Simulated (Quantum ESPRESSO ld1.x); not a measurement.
Values are calculated unless marked as measured or tabulated.
Cm V, configuration [Xe] 4f14 5d10 5f6 6s1.5 6p6 7s0.5 (fractional occupations, a model configuration). Code: ld1.x of Quantum ESPRESSO 7.5. Model: Dirac Kohn-Sham, relativistic LDA (MacDonald-Vosko exchange, VWN5 correlation), spin-unpolarised, spherical densities, point nucleus; open shells fill j = l - 1/2 first.

Spin-orbit splittings of the eigenvalues, e(l+1/2) - e(l-1/2), with zeta = 2 splitting/(2l+1) and mean radii in bohr:

shell  occ.  splitting (eV)  zeta (eV)  <r> j=l-1/2  <r> j=l+1/2
2p        6            4666       3111      0.04277      0.05350
3p        6            1089      725.9       0.1297       0.1490
3d       10           216.7      86.67       0.1280       0.1336
4p        6           290.5      193.7       0.2971       0.3346
4d       10           52.91      21.16       0.3292       0.3402
4f       14           14.36      4.101       0.3251       0.3305
5p        6           73.01      48.67       0.6359       0.7152
5d       10           11.00      4.402       0.7878       0.8149
5f        6           1.556     0.4444        1.127        1.151
6p        6           13.27      8.849        1.450        1.653

Time and hardware: the run behind this took 1.7 s of wall time on one thread (processor not recorded).
